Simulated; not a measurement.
Consider the formal exchange of groups at the Si–C bond: `[SiH3]C1=CN1` + `[SbH3]` → `[SiH3][SbH2]` + `C1=CN1`.

Isolated molecules relaxed with PBE0-D4/def2-TZVP; ΔE leaves out vibrations. CBS: MP2 limit from def2 TZ/QZ plus the TZ coupled-cluster correction, frozen cores. Functionals use def2-TZVPP. HSE06 is defined as in plane-wave codes. def2 core potentials past Kr. For Sb outer-core shells are correlated without core-valence functions, which leaves a few kJ/mol of doubt a bond.

CCSD(T)/CBS gives -6.1 kJ/mol.

Another level gave -4.3 kJ/mol. Which?
A. HF/def2-TZVPP
B. r2SCAN0-D4/def2-TZVPP
C. B97M-V/def2-TZVPP
D. HSE06-D4/def2-TZVPP

B. r2SCAN0-D4 -4.3, HF/def2-TZVPP 2.9, B97M-V 8.5, HSE06-D4 -8.4 kJ/mol.

Largest T1 diagnostic among the species: 0.014.

Leaving LDA and LC-ωPBE aside and taking each functional with its dispersion term where it has one, the values spread over 16.9 kJ/mol, from HSE06-D4 to B97M-V. From r2SCAN to r2SCAN0 (25 % exact exchange), in def2-TZVPP and without D4, ΔE moves by −3.6 kJ/mol.

CCSD(T)/CBS has its own doubt, a few kJ/mol and more with outer-core shells, so smaller differences from it don't rank the levels.

Wall times of runs on species here (4 to 9 atoms): PBE0-D4/def2-TZVPP single point (4 runs), 0.35 to 3 s each; PBE0-D4/def2-TZVP vibrational analysis (4 runs), 3.5 s to 2.1 min each. They ran on 2 threads of Arm Neoverse V1 or Arm Neoverse V2 (where recorded). Some hosts were shared with other jobs. The program was a development build.
